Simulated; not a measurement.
Reactions of BH7SSi2, SMILES `[SiH3]BS[SiH3]`.

Computed with an electronic-structure code on PBE0-D4/def2-TZVP structures; ΔE is electronic, products minus reactants. CCSD(T)/CBS is the MP2 limit (def2-TZVPP, def2-QZVPP) plus CCSD(T) − MP2 in def2-TZVPP, frozen cores. This one scheme is used for every species. Functionals use def2-TZVPP. For Se outer-core shells are correlated without core-valence functions, which leaves a few kJ/mol of doubt a bond. Scalar relativity is left out up to krypton. One conformer a species, not always the lowest.

```json
{"reaction": "`[SiH3]BS[SiH3]` + `CO[SiH](C)C` → `C[SiH](C)O[SiH3]` + `CBS[SiH3]`", "PBE-D4 (kJ/mol)": "-197", "CCSD(T)/CBS(def2) (kJ/mol)": "-222"}
{"reaction": "`[SiH3]BS[SiH3]` + `CC[O][Al]([F])[F]` → `CCBS[SiH3]` + `[F][Al]([F])[O][SiH3]`", "PBE-D4 (kJ/mol)": "-178", "CCSD(T)/CBS(def2) (kJ/mol)": "-206"}
{"reaction": "`[SiH3]BS[SiH3]` + H–F → `FB[SiH3]` + `[SiH3]S`", "PBE-D4 (kJ/mol)": "-27", "CCSD(T)/CBS(def2) (kJ/mol)": "-29"}
{"reaction": "`[SiH3]BS[SiH3]` + `NC[SeH]` → `NC[Se][SiH3]` + `BS[SiH3]`", "PBE-D4 (kJ/mol)": "-72", "CCSD(T)/CBS(def2) (kJ/mol)": "-81"}
{"reaction": "`[SiH3]BS[SiH3]` + `C[SiH](F)CO` → `C[SiH](F)B[SiH3]` + `OCS[SiH3]`", "PBE-D4 (kJ/mol)": "141", "CCSD(T)/CBS(def2) (kJ/mol)": "148"}
{"reaction": "`[SiH3]BS[SiH3]` + `[SiH3]SS` → `[SiH3]SS[SiH3]` + `BS[SiH3]`", "PBE-D4 (kJ/mol)": "-63", "CCSD(T)/CBS(def2) (kJ/mol)": "-72"}
{"reaction": "`[SiH3]BS[SiH3]` + `F[CH]([SiH3])[AlH][SiH3]` → `FC([SiH3])B[SiH3]` + `[SiH3][AlH][S][SiH3]`", "PBE-D4 (kJ/mol)": "-65", "CCSD(T)/CBS(def2) (kJ/mol)": "-62"}
{"reaction": "`[SiH3]BS[SiH3]` + `BC([SiH3])S[SiH3]` → `BC([SiH3])B[SiH3]` + `[SiH3]SS[SiH3]`", "PBE-D4 (kJ/mol)": "34", "CCSD(T)/CBS(def2) (kJ/mol)": "40"}
{"reaction": "`[SiH3]BS[SiH3]` + `CNCS` → `CNCS[SiH3]` + `BS[SiH3]`", "PBE-D4 (kJ/mol)": "-74", "CCSD(T)/CBS(def2) (kJ/mol)": "-78"}
{"reaction": "`[SiH3]BS[SiH3]` + `C[SiH2]O` → `C[SiH2]OB[SiH3]` + `[SiH3]S`", "PBE-D4 (kJ/mol)": "-28", "CCSD(T)/CBS(def2) (kJ/mol)": "-35"}
```

Largest T1 diagnostic: 0.015, for `[SiH3]BS[SiH3]`.

Wall times of runs on species here (2 to 15 atoms): PBE-D4/def2-TZVPP single point (27 runs), 0.2 to 6.5 s each on 2 to 4 threads, plus one NVIDIA H100 GPU for one of the runs; CCSD(T)/def2-QZVPP single point (2 runs), 0.75 to 12 s each on 2 threads, plus one NVIDIA H100 GPU for one of the runs; PBE0-D4/def2-TZVP relaxation (27 runs), 0.76 to 84 s each on 2 to 4 threads, plus one NVIDIA H100 GPU for one of the runs; PBE0-D4/def2-TZVP vibrational analysis (19 runs), 1.2 s to 3.8 min each on 2 to 4 threads. They ran on various AMD EPYC, Arm Neoverse and Intel Xeon processors (where recorded). Some hosts and some GPUs were shared with other jobs. The program was a development build.
